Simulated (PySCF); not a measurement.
A species of formula C3H3F3SSi has this rotational fingerprint, computed with CAM-B3LYP/def2-SVPD in PySCF (dipole) on a GFN2-xTB geometry, gas phase:

- Rotational constants: A = 2251, B = 857.1, C = 729.3 MHz
- Dipole components: |μa| = 1.83 D, |μb| = 2.15 D, |μc| = 0.03 D
- Inertial defect: -121.18 u·Å²
- κ: -0.83

Task: Which structure is it? (One computed conformer of each.)
A. `[F:1][SiH2:2][C@H:3]([F:4])[C:5]([F:6])=[C:7]=[S:8]` with F1–Si2–C3–F4 -169°, Si2–C3–C5–F6 31°
B. `[CH:1]#[C:2][Si@H:3]([SH:4])[C:5]([F:6])([F:7])[F:8]` with C2–Si3–S4–H -91°
C. `[F:1][C:2]([F:3])([F:4])[C:5]#[C:6][SiH2:7][SH:8]` with C6–Si7–S8–H -58°
D. `CC(=C=S)[Si](F)(F)F`
E. `[F:1][C:2](=[C:3]=[S:4])[SiH2:5][CH:6]([F:7])[F:8]` with F1–C2–Si5–C6 180°, C2–Si5–C6–F7 58°

Result: D. It is CC(=C=S)[Si](F)(F)F, an asymmetric top. The candidates at the same level (rigid rotor, commonest isotopes):

```
                 SMILES  A (MHz)  B (MHz)  C (MHz)  μa (D)  μb (D)  μc (D)  Δ (u·Å²)  point group                        rotor
F[SiH2][C@H](F)C(F)=C=S     2348    711.2    661.7    0.17    0.25    0.85   -162.02           C1  near-prolate asymmetric top
    FC(=C=S)[SiH2]C(F)F     1468     1256    776.9    1.83    1.05    0.00    -96.14           Cs               asymmetric top
     FC(F)(F)C#C[SiH2]S     3226    493.4    466.2    2.04    1.16    0.62    -96.91           C1  near-prolate asymmetric top
    CC(=C=S)[Si](F)(F)F     2251    857.1    729.3    1.83    2.15    0.03   -121.18      near Cs               asymmetric top
   C#C[Si@H](S)C(F)(F)F     1537     1247    830.8    1.88    1.08    0.25   -125.68           C1               asymmetric top
```

`C#C[Si@H](S)C(F)(F)F` has B 46 % too high; `FC(=C=S)[SiH2]C(F)F` has B 47 % too high; `FC(F)(F)C#C[SiH2]S` has A 43 % too high; `F[SiH2][C@H](F)C(F)=C=S` has B 17 % too low. No structure here is proved a minimum.

Run times: 5 timed runs behind this (TDDFT CAM-B3LYP/def2-SVPD; inputs of 11 atoms) took 50 to 76 s of wall time each (median 73 s), on one thread of Arm Neoverse N1 or Arm Neoverse V1. The hosts were shared with other jobs.
